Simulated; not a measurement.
Coupled-cluster diagnostics for the cluster Pb4O3.

Geometry of the singlet (PBE-D4/def2-SVP):

```xyz
7

Pb   -2.0895    0.2711    0.7639
Pb    1.6067    1.3961   -0.7815
Pb   -0.4664   -1.7168   -1.4059
Pb    0.5640    0.1579    2.1631
O    -0.2403    1.5514    0.4310
O     1.0173   -0.2861   -1.9513
O    -0.3917   -1.3737    0.7808
```

In the def2 sets Pb takes a core potential; there is no spin–orbit coupling. Correlated methods freeze 19 core orbitals; core or outer-core shells of Pb are correlated, in sets that lack core-valence functions. The geometry of the singlet was relaxed on an unsound state (restricted singlet, unstable towards broken spin symmetry at other levels and untested here). Another isomer (singlet) lies 0.98 eV lower at PBE0-D4/def2-TZVP; other spin states weren't run for this one.

**Question.** Estimate the CCSD(T) correlation energy, the shares of MP2 and (T), T1 and the reference's ⟨S²⟩ for: charge 0, singlet, own geometry in def2-SVP; and the rough time on 4 threads of Intel Xeon 6975P-C on a shared host.

**Answer.** 
```json
{"state": "charge 0, singlet, own geometry", "basis": "def2-SVP", "correlation (eV)": "-28.407", "MP2 share (%)": "95.7", "(T) share (%)": "5.2", "T1": "0.025", "⟨S²⟩ (pure)": "0.00 (0.00)", "wall time": "35 s", "remarks": "large T1 (0.025), restricted SCF unstable"}
```
Customary marks for T1 are 0.02 (closed shells), 0.045 (open shells) and about 0.05 (3d metals). T1 exceeds 0.02 in 1 of 1 rows and 0.045 in 0; the higher it lies, the less the single-reference result can be trusted.
